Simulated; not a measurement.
Values are calculated unless marked as measured or tabulated.
Sm3+, 59 electrons, occupied as [Xe] 4f5. Level of theory: scalar-relativistic Kohn-Sham, PBE, spin-unpolarised, spherical densities, point nucleus (a radial shooting solver on a logarithmic mesh with Libxc functionals).

Normalised radial functions P(r) = r R(r), r in bohr:

| r | 5p | 4f | 6s |
|---|---|---|---|
| 0.001088 | 0.0010 | 0.0000 | 0.0189 |
| 0.001266 | 0.0013 | 0.0000 | 0.0214 |
| 0.001474 | 0.0017 | 0.0000 | 0.0241 |
| 0.001703 | 0.0022 | 0.0000 | 0.0270 |
| 0.001982 | 0.0029 | 0.0000 | 0.0303 |
| 0.002308 | 0.0037 | 0.0000 | 0.0339 |
| 0.002665 | 0.0048 | 0.0000 | 0.0376 |
| 0.003103 | 0.0062 | 0.0000 | 0.0417 |
| 0.003612 | 0.0080 | 0.0000 | 0.0461 |
| 0.004205 | 0.0104 | 0.0000 | 0.0505 |
| 0.004856 | 0.0132 | 0.0000 | 0.0547 |
| 0.005653 | 0.0170 | 0.0000 | 0.0590 |
| 0.006581 | 0.0219 | 0.0000 | 0.0628 |
| 0.007601 | 0.0277 | 0.0000 | 0.0659 |
| 0.008849 | 0.0353 | 0.0000 | 0.0680 |
| 0.0103 | 0.0448 | 0.0000 | 0.0687 |
| 0.0119 | 0.0557 | 0.0000 | 0.0675 |
| 0.01385 | 0.0696 | 0.0001 | 0.0637 |
| 0.01612 | 0.0861 | 0.0001 | 0.0567 |
| 0.01862 | 0.1042 | 0.0002 | 0.0468 |
| 0.02168 | 0.1256 | 0.0004 | 0.0323 |
| 0.02524 | 0.1487 | 0.0007 | 0.0136 |
| 0.02914 | 0.1710 | 0.0012 | -0.0075 |
| 0.03393 | 0.1931 | 0.0021 | -0.0326 |
| 0.0395 | 0.2109 | 0.0035 | -0.0586 |
| 0.04562 | 0.2203 | 0.0057 | -0.0815 |
| 0.0531 | 0.2180 | 0.0094 | -0.1004 |
| 0.06182 | 0.1983 | 0.0154 | -0.1095 |
| 0.0714 | 0.1598 | 0.0241 | -0.1051 |
| 0.08312 | 0.0962 | 0.0379 | -0.0836 |
| 0.09676 | 0.0104 | 0.0587 | -0.0442 |
| 0.1126 | -0.0905 | 0.0888 | 0.0100 |
| 0.1301 | -0.1876 | 0.1287 | 0.0674 |
| 0.1514 | -0.2727 | 0.1857 | 0.1222 |
| 0.1763 | -0.3173 | 0.2604 | 0.1554 |
| 0.2036 | -0.3028 | 0.3486 | 0.1537 |
| 0.237 | -0.2161 | 0.4593 | 0.1092 |
| 0.276 | -0.0615 | 0.5840 | 0.0247 |
| 0.3187 | 0.1238 | 0.7078 | -0.0756 |
| 0.371 | 0.3159 | 0.8339 | -0.1733 |
| 0.4319 | 0.4494 | 0.9425 | -0.2282 |
| 0.4988 | 0.4765 | 1.0161 | -0.2158 |
| 0.5807 | 0.3756 | 1.0523 | -0.1275 |
| 0.676 | 0.1516 | 1.0414 | 0.0195 |
| 0.7807 | -0.1339 | 0.9904 | 0.1760 |
| 0.9089 | -0.4501 | 0.9017 | 0.3105 |
| 1.058 | -0.7166 | 0.7891 | 0.3687 |
| 1.222 | -0.8776 | 0.6709 | 0.3290 |
| 1.423 | -0.9283 | 0.5434 | 0.1864 |
| 1.656 | -0.8624 | 0.4208 | -0.0329 |
| 1.913 | -0.7216 | 0.3152 | -0.2672 |
| 2.227 | -0.5343 | 0.2198 | -0.4878 |
| 2.592 | -0.3518 | 0.1437 | -0.6335 |
| 3.018 | -0.2043 | 0.0873 | -0.6764 |
| 3.485 | -0.1071 | 0.0500 | -0.6202 |
| 4.057 | -0.0461 | 0.0248 | -0.4864 |
| 4.723 | -0.0164 | 0.0107 | -0.3261 |
| 5.455 | -0.0050 | 0.0042 | -0.1920 |
| 6.35 | -0.0011 | 0.0013 | -0.0924 |
| 7.393 | -0.0002 | 0.0003 | -0.0365 |
| 8.538 | 0.0000 | 0.0001 | -0.0123 |
| 9.939 | 0.0000 | 0.0000 | -0.0030 |

5p: eigenvalue -49.998 eV, 3 radial nodes at r = 0.0984, 0.290, 0.732 bohr, <r> = 1.58 bohr, 90 % of the charge inside 2.30 bohr. 4f: eigenvalue -32.421 eV, 0 radial nodes, <r> = 0.906 bohr, 90 % of the charge inside 1.54 bohr. 6s (empty): eigenvalue -21.941 eV, 5 radial nodes at r = 0.0278, 0.110, 0.286, 0.664, 1.62 bohr, <r> = 3.18 bohr, 90 % of the charge inside 4.49 bohr.

The run behind this took 0.14 s on one thread of Arm Neoverse V2. The host was shared, so the time is rough.
